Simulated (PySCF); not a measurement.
Electric field gradients of PtCp(CN)(PH3), C6H8NPPt

Bonds: Pt1-C2, Pt1-C3, Pt1-C4, Pt1-C5, Pt1-C6, Pt1-C12, Pt1-P14, C2-C3, C2-C6, C3-C4, C4-C5, C5-C6, C12-N13. C2 carries H7; C3 carries H8; C4 carries H9; C5 carries H10; C6 carries H11; P14 carries H15, H16, H17.

Calculated values (PySCF 2.14 with density-fitted X2C routines): field gradients with picture change, PBE0/pcSseg-1 (x2c-TZVPall-2c with s functions decontracted on Pt, pcSseg-1 with s functions decontracted on P), two-component X2C with spin–orbit coupling (screened-nuclear two-electron part), no solvent, finite nuclei, PBE0-D3(BJ)/def2-SVP geometry.

Quadrupole moments (barn): 14N 0.02044.

Question: Give Vzz, the asymmetry η and eQq/h.

Answer: 
| nucleus | atoms | Vzz (au) | η | eQq/h (MHz) |
| --- | --- | --- | --- | --- |
| 14N | N13 | -0.868 | 0.11 | -4.17 |

Question: What do the heavy atoms' gradients become without picture change?

Answer: 
| atoms | with picture change | without |
| --- | --- | --- |
| Pt1 | 1.805 | 1.506 |

Vzz in au. Without picture change the untransformed operator acts on decoupled orbitals, whose amplitude near the nucleus is too large, though p and d parts of opposite sign can make the total fall.

Time and hardware: the PySCF run behind this (17 atoms in its input) took 11 min of wall time on one thread of Intel Xeon Platinum 8581C, with a peak memory of 2.4 GiB. The host was shared with other jobs.
